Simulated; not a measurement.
Results of a calculation; reference values are marked as such.
Task: Ra2+, 86 electrons, occupied as [Rn] (the NIST ground configuration). Code: a radial shooting solver on a logarithmic mesh with Libxc functionals. Model: scalar-relativistic Kohn-Sham, exchange-only LDA, spin-unpolarised, spherical densities, point nucleus. Some entries of the table are withheld. Estimate them.

| orbital | occ. | eigenvalue (hartree) | <1/r> (bohr^-1) | <r> (bohr) |
|---|---|---|---|---|
| 1s | 2 | -3828.340 | 113.7 | (1) |
| 2s | 2 | -703.9052 | 26.75 | 0.06120 |
| 2p | 6 | -593.1073 | 22.82 | 0.05641 |
| 3s | 2 | -174.8781 | 9.887 | 0.1579 |
| 3p | 6 | -143.7715 | 8.769 | (2) |
| 3d | 10 | -114.9536 | 8.179 | 0.1463 |
| 4s | 2 | -43.16277 | 4.297 | 0.3440 |
| 4p | 6 | -32.98837 | 3.814 | 0.3690 |
| 4d | 10 | -22.14188 | 3.442 | 0.3845 |
| 4f | 14 | (3) | 3.086 | 0.3878 |
| 5s | 2 | -9.30607 | 1.896 | 0.7311 |
| 5p | 6 | -6.25879 | 1.636 | 0.8257 |
| 5d | 10 | -2.94020 | 1.322 | 0.9968 |
| 6s | 2 | -1.69170 | 0.7823 | 1.669 |
| 6p | 6 | -1.00868 | 0.6189 | 2.071 |
| 7s | 0 | -0.43616 | 0.3186 | 3.965 |
| 6d | 0 | -0.39534 | 0.3865 | 3.245 |
| 7p | 0 | -0.29410 | (4) | 5.087 |
| 5f | 0 | -0.26197 | 0.5795 | 2.450 |

Result: 
(1) 1s <r> (bohr): 0.01456
(2) 3p <r> (bohr): 0.1612
(3) 4f eigenvalue (hartree): -10.41003
(4) 7p <1/r> (bohr^-1): 0.2486

Time and hardware: the calculation behind this took 0.24 s (wall time) on one thread (processor not recorded).
